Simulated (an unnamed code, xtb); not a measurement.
Relative energy of two isomers of C4H11FSi2

Structure a: `C[Si@@H]1CCC[Si@H]1F`, a singlet. Structure b: `F[Si@@H]1CCC[SiH2]C1`, a singlet. Both are isolated molecules in the gas phase, relaxed with r2SCAN-D4/def2-SVP; each stands in its lowest conformer found.

a (Å):

| atom | x (Å) | y (Å) | z (Å) |
| --- | --- | --- | --- |
| C | 0.7399 | 1.8430 | -1.8737 |
| C | 1.0440 | 0.9363 | 1.1502 |
| C | 0.9721 | -0.3972 | 1.9222 |
| C | 1.3655 | -1.5900 | 1.0258 |
| F | -1.0891 | -2.3372 | -0.2912 |
| Si | 0.0357 | 0.8007 | -0.4712 |
| Si | 0.3183 | -1.5318 | -0.5460 |
| H | 0.7259 | 2.9134 | -1.6106 |
| H | 1.7828 | 1.5611 | -2.0897 |
| H | 0.1561 | 1.7162 | -2.7988 |
| H | -1.3990 | 1.1566 | -0.2226 |
| H | 2.0957 | 1.1469 | 0.8755 |
| H | 0.7114 | 1.7805 | 1.7779 |
| H | -0.0586 | -0.5491 | 2.2947 |
| H | 1.6137 | -0.3587 | 2.8208 |
| H | 2.4293 | -1.4999 | 0.7310 |
| H | 1.2675 | -2.5540 | 1.5546 |
| H | 0.9775 | -2.1884 | -1.7157 |

b (Å):

```xyz
18

C    -0.6674   -0.1015    0.5565
C     0.0152   -1.0253   -0.4720
C     1.4246   -1.4876   -0.0572
C     1.9806    1.2289    1.2332
F    -0.5544    2.3497    2.0114
Si    0.1956    1.5458    0.8001
Si    2.6909   -0.0878    0.0784
H     0.0809    2.3985   -0.4203
H    -0.7188   -0.6096    1.5389
H    -1.7155    0.0861    0.2628
H    -0.6231   -1.9109   -0.6411
H     0.0698   -0.5132   -1.4520
H     1.8044   -2.2336   -0.7778
H     1.3727   -2.0122    0.9162
H     4.0038   -0.6051    0.5762
H     2.9068    0.5071   -1.2799
H     2.5867    2.1508    1.2219
H     2.0108    0.8279    2.2641
```

Energies in hartree; the thermal terms are from GFN2-xTB frequencies at re-optimised GFN2-xTB minima (ideal gas, soft modes damped towards free rotors, one conformer each, 298.15 K, 1 atm) and include the zero-point energy:

|  | a | b |
| --- | --- | --- |
| E, CCSD(T)/def2-SVP | −835.933818 | −835.951608 |
| E, MP2/def2-SVP | −835.823535 | −835.843216 |
| E, MP2/def2-TZVPP | −836.571883 | −836.592099 |
| zero-point energy | 0.139470 | 0.137693 |
| H(298 K) − E | 0.150358 | 0.147858 |
| G(298 K) − E | 0.104544 | 0.103864 |

**Question.** Correct the CCSD(T) difference for the basis set by the MP2 change, then work out ΔE, ΔE₀, ΔH and ΔG for a → b in kJ/mol (1 Eh = 2625.50 kJ/mol) and the equilibrium ratio [b]/[a].

**Answer.** 1. Differences b − a: CCSD(T) −0.017790, MP2 in the small set −0.019681, MP2 in the large set −0.020216 Eh.
2. ΔE = −0.017790 + (−0.020216 − (−0.019681)) = −0.018325 Eh = −48.11 kJ/mol.
3. ΔE₀ = ΔE + ΔZPE = −0.018325 + (−0.001777) Eh = −52.78 kJ/mol.
4. ΔH = ΔE + (−0.002500) Eh = −54.68 kJ/mol.
5. ΔG = ΔE + (−0.000680) Eh = −49.90 kJ/mol, so ΔS = (ΔH − ΔG)/T = −16.0 J/(mol K).
6. kT = 0.9442 mEh, so K = [b]/[a] = exp(−ΔG/kT) = exp(+20.13) ≈ 5.5 × 10^8.

Structure b is favoured at this temperature. An error of 4 kJ/mol in ΔG would change K by a factor of 5. Mirror images and further conformers aren't counted.

As drawn, b has 1 C–Si, 1 Si–H in place of 1 Si–Si, 1 C–H. Structure a has a 5-membered ring, b a 6-membered ring.

Other levels gave ΔE = −34.7 (GFN2-xTB); −31.2 (HF/STO-3G, GFN2-xTB geometries); −47.5 (r2SCAN-D4/def2-SVP//GFN2-xTB); −42.4 (r2SCAN-D4/def2-SVP); −52.4 (HF/def2-SVP); −51.7 (MP2/def2-SVP); −46.7 (CCSD(T)/def2-SVP) kJ/mol. The correlated steps freeze 15 core orbitals. Programs: unnamed code, xtb 6.7.1.

Wall time of the runs with 18 atoms in the input: unnamed code (10 runs), 0.26 to 51 s each. They ran on 4 threads of Arm Neoverse V1. The hosts were shared, and the unnamed code was a development build.
